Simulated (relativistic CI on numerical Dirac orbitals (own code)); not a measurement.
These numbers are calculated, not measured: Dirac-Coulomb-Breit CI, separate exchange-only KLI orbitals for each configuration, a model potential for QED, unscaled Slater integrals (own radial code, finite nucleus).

The strongest absorption lines from the ground level of an ion, among the configurations computed and to levels below about 1810 eV (vacuum wavelength in Å, gf): 11.498 (0.0013), 11.631 (0.0064), 15.597 (0.79), 15.625 (1.4), 15.995 (0.011), 16.231 (0.58), 16.898 (0.18), 17.092 (0.0019).

Problem. Which ion is it?
A. Ds LXXXVIII
B. Cf LXXVI
C. Rn LXIV
D. Cf LXXIV

Solution. B. Cf LXXVI has 23 electrons and the ground level 3s²3p⁶3d⁵ ²D5/2; the strongest line goes to 3s²3p⁵3d⁶ ²D°5/2. The pattern of lines fixes the number of electrons, and along that sequence the line energies rise steadily with the charge (about as its square where n changes within one kind of shell, about linearly where n is kept but much faster in heavy ions where fine structure, which grows about as Z⁴, sets the gap, and irregularly where shells cross), which fixes Z. Configurations outside the model, such as inner-shell arrays, can give stronger lines. At this charge energies of transitions that change n are usually good to better than 1 %, and those within a shell (Δn = 0) to a few per cent.

LS names give the leading component of a level, which can be under half, so a name can repeat, a term be missing and a line seem to break the LS rules.

The run behind this took 1.9 s (wall time) on one thread (processor not recorded).
